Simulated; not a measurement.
The same path of F4H4OW (10 atoms, charge 0, multiplicity 1) was run twice with different band settings. Lost on the way: W1–H2, O8–H10. Made: H2–H10.

These are results of an electronic-structure code, RKS B3LYP-D4/def2-SVP, not measurements.

Relaxed end points:

```xyz
10
Properties=species:S:1:pos:R:3
W -0.152 -0.021 0.090
H -0.368 0.135 1.754
H 1.023 -0.843 0.992
F -0.607 1.757 -0.329
F -1.992 -0.322 0.306
F -0.246 -1.722 -0.671
F 1.296 0.254 -1.130
O 1.391 1.438 1.081
H 1.930 1.733 0.324
H 2.001 0.967 1.670
```

```xyz
10
Properties=species:S:1:pos:R:3
W 0.074 0.369 -0.420
H 0.763 -0.787 2.882
H 1.648 -0.118 -0.020
F -0.519 1.645 -1.652
F -1.460 0.563 0.633
F -0.189 -1.409 0.100
F 0.650 -0.425 -2.012
O 0.812 1.793 0.556
H 1.707 1.805 0.923
H 0.790 -0.058 3.097
```

Common settings: movable images 5; climbing image yes; optimiser quadratic models (default); start path through a guess of the saddle point; force threshold 0.05 eV/Å; iteration limit 60; end points relaxed.

| run | spring |
| --- | --- |
| 1 | 5.0 eV/Å² |
| 2 | 2.0 to 10.0 eV/Å², energy-weighted |

(1) What does each run give, and how far can it be trusted?

Results:

(1) Run 1: converged after 28 iterations, highest image 1.265 eV above the first end. The profile has 2 maxima (images 1, 3) with wells between them (image 2): this band takes more than one step, which may be the mechanism or a detour left from its start path. Neighbouring images differ by up to 1.2 eV, so the band resolves the path poorly. A vibrational analysis at the climbing image gives one clearly imaginary mode, 1196i cm⁻¹: a first-order saddle point.
Run 2: converged after 23 iterations, highest image 1.265 eV above the first end. A structure lower than the last end lies on the path between it and the top, so the climb from that side starts below the end, which may itself be a saddle point or a shallow side well. Another band between the same ends (5 images) ends at a top of the same energy, where a vibrational analysis finds 1 clearly imaginary mode.
The orbitals stay closed-shell, which can raise the energy where a bond breaks towards radicals; this wasn't checked here.

Wall-clock times: B3LYP-D4/def2-SVP relaxation (2 runs, 10 atoms), 27 to 69 s each; B3LYP-D4/def2-SVP vibrational analysis, 1.8 min; B3LYP-D4/def2-SVP path search (2 runs, 10 atoms), 5.1 to 6 min each. They ran on 4 threads of Arm Neoverse V1. Launch command: `dft run input.yaml --threads 4 --pin off --max-ram 5120MiB --backend cpu --events-out ev --progress --plain --runs-dir out`. Each time covers all that its run computed. The hosts were shared, and the program was a development build.
